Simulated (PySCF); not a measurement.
Gas-phase reaction: 2 Sn(CH₃)₄ = 2 SnH₄ + C₄H₁₀ (n-butane) + C₄H₆ (cyclic)

Method: PySCF energies plus ideal-gas RRHO corrections (1 bar). S°(298 K) at PBE0/def2-TZVP differs from the NASA 1993 table for C₄H₁₀ (n-butane) (-9 J/mol/K); whether the harmonic model or the table's entry is off was not settled. † marks an energy on the PBE0/def2-TZVP geometry and frequencies. CCSD(T) freezes the core. All species are closed-shell singlets. B3LYP is the form with VWN-RPA correlation. Sn: scalar-relativistic def2 core potential, no spin-orbit coupling. CCSD(T) isn't extrapolated to the basis-set limit. The harmonic model lacks anharmonicity and excited electronic states, which grow with temperature; levels with a mode under 35 cm⁻¹ are left out. Internal rotation in Sn(CH₃)₄, C₄H₁₀ (n-butane) is treated as a harmonic vibration of one conformer, which makes the entropy rough.

ΔH° and ΔS° at 298 K: B3LYP/def2-TZVP† 327 kJ, 197 J/K; BLYP/def2-TZVP† 319 kJ, 197 J/K; CCSD(T)/def2-SVP† 272 kJ, 197 J/K; HF/def2-TZVP† 282 kJ, 197 J/K.

Task: With the heat capacities included, give log10 K (1 bar) at 600, 800, 1400, 1800, 2000 K from B3LYP/def2-TZVP†, BLYP/def2-TZVP†, CCSD(T)/def2-SVP†, HF/def2-TZVP†.

Result: 
| T (K) | B3LYP/def2-TZVP† | BLYP/def2-TZVP† | CCSD(T)/def2-SVP† | HF/def2-TZVP† |
|---|---|---|---|---|
| 600 | -18.7 | -18.0 | -13.9 | -14.8 |
| 800 | -12.0 | -11.5 | -8.4 | -9.1 |
| 1400 | -3.5 | -3.3 | -1.5 | -1.9 |
| 1800 | -1.1 | -0.9 | 0.5 | 0.2 |
| 2000 | -0.3 | -0.1 | 1.1 | 0.9 |
